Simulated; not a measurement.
Two structures of CH7Cl3Si2, closed shell, reached by relaxing down either side of one saddle point (PBE0-D4/def2-TZVP). Energies are electronic, without zero-point energy. Basis: def2-TZVPP and def2-QZVPP; cores frozen in the correlated methods. Extrapolation: Hartree–Fock as exp(−7.88 √X), correlation as X^−2.97. First:

Si1  (-1.258, -0.006, -0.026)
Si2  (0.270, -1.448, 1.001)
Cl3  (-2.644, -1.193, -0.983)
Cl4  (-2.222, 1.025, 1.474)
C5  (-0.571, 1.207, -1.243)
H6  (2.746, 0.325, 0.785)
Cl7  (3.159, 0.985, -0.234)
H8  (1.048, -2.199, -0.019)
H9  (1.223, -0.660, 1.836)
H10  (-0.458, -2.393, 1.884)
H11  (-0.067, 0.680, -2.057)
H12  (0.152, 1.866, -0.757)
H13  (-1.380, 1.811, -1.660)
(Å)

Second:

```xyz
13
angstrom
Si -1.3649 0.2781 -0.7438
Si 1.6587 -1.6921 1.6553
Cl -3.2717 0.1537 -1.4888
Cl -1.4788 0.3078 1.3074
C -0.5589 1.8241 -1.3485
H -0.6660 -0.9647 -1.1262
Cl 2.2774 -0.2864 0.2806
H 2.8028 -2.5982 1.9082
H 1.2632 -0.9942 2.8972
H 0.5224 -2.4413 1.0757
H -0.4925 1.8097 -2.4389
H 0.4476 1.9059 -0.9331
H -1.1394 2.6977 -1.0450
```

Question: Which bonds change from the first to the second?

Answer: CH₆Cl₂Si₂ ([CH3][Si]([SiH3])([Cl])[Cl]) + HCl → CH₄Cl₂Si ([CH3][SiH]([Cl])[Cl]) + SiH₃Cl ([SiH3][Cl]); bonds formed: Si1–H6, Si2–Cl7; bonds broken: Si1–Si2, H6–Cl7.

Question: Give the saddle point's structure and its height above each. (Judge from chemistry; the value comes from the calculation.)

Answer: Computed: 1.706 eV above the first and 2.728 eV above the second (CCSD(T) at an estimated basis limit (MP2 extrapolated from triple and quadruple zeta, plus CCSD(T) − MP2 in triple zeta)).
```
atom    x (Å)    y (Å)    z (Å)
 Si1  -0.8684   0.1838  -0.1439
 Si2   0.7499  -1.4573   1.1500
 Cl3  -1.8851  -1.2719  -1.1415
 Cl4  -1.9030   0.8209   1.4897
  C5  -0.4554   1.5883  -1.2626
  H6   0.8056  -0.1270   0.1280
 Cl7   2.5541   0.0921  -0.0189
  H8   1.3626  -2.5302   0.3502
  H9   1.3760  -0.9796   2.3930
 H10  -0.6275  -1.9206   1.5131
 H11   0.1408   1.2260  -2.1021
 H12   0.1275   2.3343  -0.7197
 H13  -1.3772   2.0413  -1.6353
```

The search had been set up for a four-centre ligand exchange (forming Si1–Cl7, Si2–H6, breaking Si1–Si2, H6–Cl7); from that guess it ended on this step instead.

The T1 diagnostic stays at or below 0.012.

Labels in which every atom is bracketed show which atoms are joined, not bond orders.

For scale, one of the runs: CCSD(T)/def2-TZVPP, 339 basis functions, launched by `dft run in.yaml --threads 4 --pin off --events-out ev --progress --plain --max-ram 46080MiB --backend cuda --devices 0, --max-vram 37GiB`. Hardware: 4 CPU threads of an AMD EPYC 7R13 and a share of one NVIDIA H100, shared host. Wall time 11 s; peak host memory 0.88 GiB.
